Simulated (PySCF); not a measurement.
Species: C₄H₆O₄.
Cartesian coordinates in Å at the PBE0-D3(BJ)/def2-SVP level; atoms count from 1:
```xyz
14
C4H6O4 angstrom
O      3.0838   -0.7046    0.2616
C      2.3059   -0.7381    1.1688
O      0.9778   -0.6337    1.0724
C      0.4153   -0.4403   -0.2367
O      0.2356    0.9023   -0.4610
C     -1.0682    1.2488   -0.0279
C     -1.7164   -0.1042    0.3028
O     -0.8111   -1.0399   -0.2519
H      2.5811   -0.8756    2.2358
H      1.0916   -0.8745   -0.9834
H     -1.0218    1.9134    0.8490
H     -1.5769    1.7811   -0.8464
H     -2.6978   -0.2516   -0.1675
H     -1.8116   -0.2593    1.3905
```

Method: PBE0-D3(BJ)/def2-SVP geometry optimisation, gas phase (PySCF).

Masses are those of the commonest isotopes; rigid-rotor values at the optimised geometry. The values belong to one conformer with, in the numbering `[O:1]=[CH:2][O:3][CH:4]1[O:5][CH2:6][CH2:7][O:8]1`, O1–C2–O3–C4 -1°, C2–O3–C4–O5 -94°, O3–C4–O5–C6 -91°, C4–O5–C6–C7 -8°, O5–C6–C7–O8 -12°, C6–C7–O8–C4 28°.

Task: What are A, B and C (GHz)?

Result: Ia = 96.01, Ib = 351.80, Ic = 382.90 u·Å²; 505379 MHz·u·Å²/I gives 5264, 1437 and 1320 MHz, that is A = 5.2636, B = 1.4365, C = 1.3199 GHz.

Task: Classify the top.

Result: A near-prolate asymmetric top: κ = (2 × 1437 − 5264 − 1320)/(5264 − 1320) = -0.94.

Task: What does the inertial defect say?

Result: Not planar: Δ = Ic − Ia − Ib = -64.92 u·Å². For a rigid frame Δ = −2 Σ m c², so Σ m c² = 32.46 u·Å² lies off the ab plane: 7.89 from hydrogen and 24.57 from heavier atoms. The atom farthest from that plane is 1.44 Å away.

Task: Where do the levels up to J = 4 lie, in MHz?

Result: Above 0(0,0):
J = 1: 1(0,1) 2756, 1(1,1) 6583, 1(1,0) 6700
J = 2: 2(0,2) 8267, 2(1,2) 11980, 2(1,1) 12330, 2(2,1) 23811, 2(2,0) 23813
J = 3: 3(0,3) 16525, 3(1,3) 20072, 3(1,2) 20772, 3(2,2) 32080, 3(2,1) 32093, 3(3,1) 51508, 3(3,0) 51508
J = 4: 4(0,4) 27525, 4(1,4) 30859, 4(1,3) 32026, 4(2,3) 43104, 4(2,2) 43143, 4(3,2) 62539, 4(3,1) 62539, 4(4,1) 89732, 4(4,0) 89732
Those of J = 1 are B + C, A + C and A + B.

Task: Which lines would a microwave search look for?

Result: The dipole components are |μa| = 2.90 D, |μb| = 0.56 D, |μc| = 1.97 D. Intensities carry the squares of the components, which stand as 1.00 : 0.04 : 0.46 (a : b : c). Some of the stronger lines:

```tsv
type	branch	J(Ka,Kc)	MHz	lower level (cm⁻¹)
c	Q	3(1,3) ← 3(0,3)	3547	0.551
c	Q	2(1,2) ← 2(0,2)	3713	0.276
a	R	2(1,1) ← 1(1,0)	5629	0.223
a	R	3(0,3) ← 2(0,2)	8259	0.276
c	R	2(1,1) ← 1(0,1)	9573	0.092
a	R	4(1,4) ← 3(1,3)	10787	0.670
a	R	4(0,4) ← 3(0,3)	10999	0.551
a	R	4(2,2) ← 3(2,1)	11050	1.071
a	R	4(1,3) ← 3(1,2)	11254	0.693
c	Q	3(2,2) ← 3(1,2)	11308	0.693
c	R	2(2,0) ← 1(1,0)	17113	0.223
c	R	2(2,1) ← 1(1,1)	17227	0.220
c	Q	4(3,2) ← 4(2,2)	19396	1.439
c	R	3(2,2) ← 2(1,2)	20100	0.400
c	R	3(3,0) ← 2(2,0)	27695	0.794
c	R	4(3,2) ← 3(2,2)	30459	1.070
```

Task: Estimate the classical rotational partition function at 10 K, 100 K and 298.15 K.

Result: Point group C1, symmetry number σ = 1; q = (√π/σ)·√((kT/h)³/(ABC)), k/h = 20836.6 MHz/K: 1690 at 10 K, 53400 at 100 K, 275000 at 298.15 K.

No frequency check. These are rigid-rotor constants of the computed structure; measured ground-state constants (B0) also hold zero-point vibration.

Hardware: Arm Neoverse V1, one thread, on a shared host. Cost: 1.7 min of wall time, 0.62 GiB resident at most. That covers the optimisation of the geometry.
